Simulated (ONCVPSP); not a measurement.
## V: ONCV pseudisation with PBE, scalar-relativistic reference atom.

ONCVPSP 4.0.1 was run on this input:

```
# ATOM AND REFERENCE CONFIGURATION
# atsym  z   nc   nv     iexc    psfile
  V 23.00    3    5        4      upf
#
#   n    l    f
    1    0    2.00
    2    0    2.00
    2    1    6.00
    3    0    2.00
    3    1    6.00
    3    2    3.00
    4    0    1.75
    4    1    0.25
#
# PSEUDOPOTENTIAL AND OPTIMIZATION
# lmax
    2
#
#   l,   rc,      ep,       ncon, nbas, qcut
    0    1.90    0.00    4    8    6.60
    1    1.50    0.00    4    7    8.30
    2    1.50    0.00    4    9   10.50
#
# LOCAL POTENTIAL
# lloc, lpopt,  rc(5),   dvloc0
    2    5    1.50    0.00
#
# VANDERBILT-KLEINMAN-BYLANDER PROJECTORs
# l, nproj, debl
    0    2    2.20
    1    2    1.80
    2    0    2.20
#
# MODEL CORE CHARGE
# icmod, fcfact, rcfact
    0    0.00    0.00
#
# LOG DERIVATIVE ANALYSIS
# epsh1, epsh2, depsh
   -4.00    5.00    0.02
#
# OUTPUT GRID
# rlmax, drl
    6.00    0.01
#
# TEST CONFIGURATIONS
# ncnf
    4
# nvcnf
#   n    l    f
    5
    3    0    2.00
    3    1    6.00
    3    2    3.00
    4    0    2.00
    4    1    0.00
#
    5
    3    0    2.00
    3    1    6.00
    3    2    3.00
    4    0    1.00
    4    1    0.00
#
    5
    3    0    2.00
    3    1    6.00
    3    2    3.00
    4    0    0.00
    4    1    0.00
#
    5
    3    0    2.00
    3    1    6.00
    3    2    2.00
    4    0    0.00
    4    1    0.00
#
```

Command:

```bash
oncvpsp.x < V.dat > V.out
```

Output (shortened: citation, most of the input echo, consistency checks and plot data are left out):

```
ONCVPSP  (Optimized Norm-Conservinng Vanderbilt PSeudopotential)
scalar-relativistic version 4.0.1

#   n    l    f        energy (Ha)
    1    0    2.00    -1.9716193E+02
    2    0    2.00    -2.2159788E+01
    2    1    6.00    -1.8503935E+01
    3    0    2.00    -2.5948022E+00
    3    1    6.00    -1.6322072E+00
    3    2    3.00    -2.0272245E-01
    4    0    1.75    -1.8108520E-01
    4    1    0.25    -5.9730037E-02

Reference configufation results
  iterations    28
  all-electron total energy (Ha)   -9.48975083D+02

Begin loop to  construct optimized pseudo wave functions
and semi-local pseudopoentials for all angular momenta

Calculating optimized projector #   1

 for l=   0

    Fraction of norm inside rc  0.984892
    Optimizing pswf for qcut=   6.60 a_B^-1,  ecut=  21.77 Ha
    Residual kinetic energy error=  1.35D-07 Ha

    Energy error per electron        Cutoff
         Ha          eV             Ha
         0.01000     0.27211        6.72
         0.00100     0.02721        8.89
         0.00010     0.00272       10.80
         0.00001     0.00027       14.73

Calculating optimized projector #   2

 for l=   0

    Fraction of norm inside rc  0.096095
    Optimizing pswf for qcut=   6.60 a_B^-1,  ecut=  21.77 Ha
    Residual kinetic energy error=  1.18D-06 Ha

    Energy error per electron        Cutoff
         Ha          eV             Ha
         0.01000     0.27211        4.85
         0.00100     0.02721        7.02
         0.00010     0.00272       13.76
         0.00001     0.00027       18.42

Calculating optimized projector #   1

 for l=   1

    Fraction of norm inside rc  0.879310
    Optimizing pswf for qcut=   8.30 a_B^-1,  ecut=  34.44 Ha
    Residual kinetic energy error=  1.56D-06 Ha

    Energy error per electron        Cutoff
         Ha          eV             Ha
         0.01000     0.27211       17.94
         0.00100     0.02721       23.27
         0.00010     0.00272       27.86
         0.00001     0.00027       31.50

Calculating optimized projector #   2

 for l=   1

    Fraction of norm inside rc  0.018640
    Optimizing pswf for qcut=   8.30 a_B^-1,  ecut=  34.44 Ha
    Residual kinetic energy error=  7.44D-08 Ha

    Energy error per electron        Cutoff
         Ha          eV             Ha
         0.01000     0.27211       10.35
         0.00100     0.02721       16.59
         0.00010     0.00272       22.17
         0.00001     0.00027       26.84

Calculating optimized projector #   1

 for l=   2

    Fraction of norm inside rc  0.635347
    Optimizing pswf for qcut=  10.50 a_B^-1,  ecut=  55.11 Ha
    Residual kinetic energy error=  1.31D-06 Ha

    Energy error per electron        Cutoff
         Ha          eV             Ha
         0.01000     0.27211       33.35
         0.00100     0.02721       40.83
         0.00010     0.00272       46.48
         0.00001     0.00027       51.17

Construct Vanderbilt / Kleinmman-Bylander projectors

B matrix Hermiticity error, ll=   0
   1   2    1.6875E-04

  Orthonormal projector coefficients  1.3929E+01  4.7125E+00

B matrix Hermiticity error, ll=   1
   1   2    7.0522E-05

  Orthonormal projector coefficients  5.0700E+00 -2.1161E+00

Pseudoatom total energy  -71.635260

Diagnostic tests using Vanderbilt-Kleinman-Bylander pseudopotentials
  1 or more projectors used as specified by nproj input data

   l    rcore       rmatch      e in        delta e   norm test  slope test

   0   1.9107307   1.9687446  -2.5948022   0.0000016   1.0001132   1.0000940
   0   1.9107307   1.9687446  -0.1810852   0.0000009   1.0000171   1.0000132

   1   1.5041123   1.5497804  -1.6322072  -0.0000050   1.0001421   1.0001508
   1   1.5041123   1.5497804  -0.0597300   0.0000020   1.0000459   1.0000432

   2   1.5041123   1.5497804  -0.2027225  -0.0000007   1.0000003   1.0000037

 Testing for bound ghosts
   n   l    E NL Schr. Eq   E Basis Diag.   E Cutoff

   1   0       -2.594801       -2.594796     72.64
   2   0       -0.181084       -0.150663     72.64

   2   1       -1.632212       -1.632180     98.72
   3   1       -0.059728        0.156408     98.72

 Testing for highly-localized positive-energy ghosts
       l    <radius>/rc     E Basis Diag.   E Cutoff

       0        0.799037       11.594810     72.64  WARNING - GHOST(+)

Test configuration 0

   n   l     f        eae           eps        diff
   1   0  2.0000 -197.16192997
   2   0  2.0000  -22.15978818
   2   1  6.0000  -18.50393527
   3   0  2.0000   -2.59480223   -2.59480059    1.64D-06
   3   1  6.0000   -1.63220721   -1.63221226   -5.04D-06
   3   2  3.0000   -0.20272245   -0.20272311   -6.55D-07
   4   0  1.7500   -0.18108520   -0.18108426    9.42D-07
   4   1  0.2500   -0.05973004   -0.05972808    1.96D-06

    Total energies and differences
      AE_ref= -9.48975083D+02  AE_tst= -9.48975083D+02  dif=  0.00D+00
      PS_ref= -7.16352599D+01  PS_tst= -7.16352599D+01  dif= -5.68D-13
      PSP excitation error=  5.68D-13

Test configuration 1

   n   l     f        eae           eps        diff
   1   0  2.0000 -197.14807409
   2   0  2.0000  -22.14661950
   2   1  6.0000  -18.49072643
   3   0  2.0000   -2.58110520   -2.58103644    6.88D-05
   3   1  6.0000   -1.61848644   -1.61843039    5.61D-05
   3   2  3.0000   -0.18979533   -0.18976221    3.31D-05
   4   0  2.0000   -0.17280409   -0.17280660   -2.51D-06

    Total energies and differences
      AE_ref= -9.48975083D+02  AE_tst= -9.49005210D+02  dif= -3.01D-02
      PS_ref= -7.16352599D+01  PS_tst= -7.16653886D+01  dif= -3.01D-02
      PSP excitation error=  2.46D-06

Test configuration 2

   n   l     f        eae           eps        diff
   1   0  2.0000 -197.43076835
   2   0  2.0000  -22.42319692
   2   1  6.0000  -18.76782757
   3   0  2.0000   -2.86038284   -2.86061112   -2.28D-04
   3   1  6.0000   -1.89813177   -1.89834490   -2.13D-04
   3   2  3.0000   -0.46424935   -0.46444612   -1.97D-04
   4   0  1.0000   -0.40059060   -0.40057045    2.01D-05

    Total energies and differences
      AE_ref= -9.48975083D+02  AE_tst= -9.48720952D+02  dif=  2.54D-01
      PS_ref= -7.16352599D+01  PS_tst= -7.13811166D+01  dif=  2.54D-01
      PSP excitation error= -1.25D-05

Test configuration 3

   n   l     f        eae           eps        diff
   1   0  2.0000 -197.76674271
   2   0  2.0000  -22.75059963
   2   1  6.0000  -19.09595418
   3   0  2.0000   -3.18898994   -3.19003701   -1.05D-03
   3   1  6.0000   -2.22640120   -2.22723772   -8.37D-04
   3   2  3.0000   -0.78337509   -0.78404647   -6.71D-04

    Total energies and differences
      AE_ref= -9.48975083D+02  AE_tst= -9.48195594D+02  dif=  7.79D-01
      PS_ref= -7.16352599D+01  PS_tst= -7.08557398D+01  dif=  7.80D-01
      PSP excitation error= -3.05D-05

Test configuration 4

psatom: WARNING lschvkbb convergence error n,l,iter=   3   1   3
ea(ii),et,emin,emax -5.972808E-02 -6.570089E-02 -6.570089E-02 -6.570089E-02
run_config: WARNING for fully non-local PS atom, stg. 1
 WARNING no output for configuration 5
```

The run took about 3 s on one core of a shared server CPU.
